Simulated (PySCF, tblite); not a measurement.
Species: C₆H₉NO₂S.
Structure used (GFN2-xTB), in Å, numbered top down from 1:
```xyz
19
C6H9NO2S angstrom
C      2.8543   -0.1477    0.5618
N      1.7833    0.5146    0.4856
C      0.5920   -0.0164    0.0452
C     -0.4770    0.7934   -0.1018
C     -0.4605    2.2524    0.1988
C     -1.7363    0.1497   -0.5499
S     -1.4415   -1.5941   -0.0765
O     -1.8004   -1.7917    1.2975
O     -1.9934   -2.4983   -1.0470
C      0.3714   -1.4743   -0.2353
H      3.7297    0.3664    0.9290
H      2.9776   -1.1967    0.2848
H     -1.1879    2.4786    0.9773
H      0.5291    2.5481    0.5315
H     -0.7334    2.8245   -0.6871
H     -1.8678    0.1488   -1.6299
H     -2.6206    0.5494   -0.0623
H      0.6172   -1.7714   -1.2521
H      0.8545   -2.1260    0.4876
```

Level of theory: PBE0/pcSseg-1 in PySCF (dipole) on a GFN2-xTB geometry, gas phase.

Take the most abundant isotopes and a rigid rotor. The values belong to one conformer with, in the numbering `[CH2:1]=[N:2][C:3]1=[C:4]([CH3:5])[CH2:6][S:7](=[O:8])(=[O:9])[CH2:10]1`, C1–N2–C3–C4 -175°, C3–C4–C6–S7 22°, C4–C6–S7–O8 85°, C6–S7–C10–C3 28°, N2–C3–C10–S7 157°.

(1) What are A, B and C (MHz)?

(2) What kind of rotor is it?

(3) Is it planar, by Δ = Ic − Ia − Ib?

(4) Give the other two planar moments, Paa and Pbb, and the rms extents of the mass along the axes.

(5) Which lines would a microwave search look for?

Answers

(1) Ia = 259.87, Ib = 551.01, Ic = 699.86 u·Å²; 505379 MHz·u·Å²/I gives A = 1945, B = 917.2, C = 722.1 MHz.

(2) An asymmetric top: κ = (2 × 917.2 − 1945 − 722.1)/(1945 − 722.1) = -0.68.

(3) Not planar: Δ = Ic − Ia − Ib = -111.02 u·Å². For a rigid frame Δ = −2 Σ m c², so Σ m c² = 55.51 u·Å² lies off the ab plane: 5.98 from hydrogen and 49.52 from heavier atoms. The atom farthest from that plane is 1.47 Å away.

(4) Paa = Σ m a² = (Ib + Ic − Ia)/2 = 495.50 and Pbb = Σ m b² = (Ia + Ic − Ib)/2 = 204.36 u·Å². With the mass M = 159.04 u, the rms extents √(P/M) along a, b and c are 1.77, 1.13, 0.59 Å.

(5) The dipole components are |μa| = 3.88 D, |μb| = 0.52 D, |μc| = 1.86 D. Intensities carry the squares of the components, which stand as 1.00 : 0.02 : 0.23 (a : b : c). Some lines, for components of 0.1 D or more:

| type | branch | J(Ka,Kc) | MHz | lower level (cm⁻¹) |
| --- | --- | --- | --- | --- |
| c | Q | 1(1,1) ← 1(0,1) | 1028 | 0.055 |
| a | R | 1(0,1) ← 0(0,0) | 1639 | 0.000 |
| b | Q | 3(1,2) ← 3(0,3) | 1817 | 0.324 |
| b | R | 3(1,2) ← 2(2,1) | 2111 | 0.314 |
| b | R | 1(1,1) ← 0(0,0) | 2667 | 0.000 |
| a | R | 2(0,2) ← 1(0,1) | 3253 | 0.055 |
| a | R | 2(1,1) ← 1(1,0) | 3474 | 0.095 |
| b | Q | 3(2,2) ← 3(1,3) | 3975 | 0.346 |
| a | R | 3(2,1) ← 2(2,0) | 5016 | 0.315 |
| b | R | 3(1,3) ← 2(0,2) | 5468 | 0.163 |
| b | Q | 3(3,0) ← 3(2,1) | 5519 | 0.482 |
| b | Q | 3(3,1) ← 3(2,2) | 5640 | 0.478 |
| c | R | 3(1,2) ← 2(0,2) | 6637 | 0.163 |
| c | R | 3(2,1) ← 2(1,1) | 8124 | 0.211 |
| c | R | 3(2,2) ← 2(1,2) | 8586 | 0.192 |
| c | R | 3(3,0) ← 2(2,0) | 10535 | 0.315 |
| c | R | 3(3,1) ← 2(2,1) | 10558 | 0.314 |
| b | R | 3(3,0) ← 2(2,1) | 10560 | 0.314 |

Its GFN2-xTB frequencies are all real (lowest 49 cm⁻¹). These are rigid-rotor constants of the computed structure; measured ground-state constants (B0) also hold zero-point vibration. A rigid rotor knows nothing of internal rotation, which can split or shift real lines. Quadrupole hyperfine structure (14N) is left out.

Time: 51 s wall; peak memory 1.0 GiB. Hardware: one thread of an Intel Xeon Platinum 8375C at 2.90 GHz, no GPU, on a shared host. This is the PBE0/pcSseg-1 job that gave the dipole, with the shieldings it also computed.
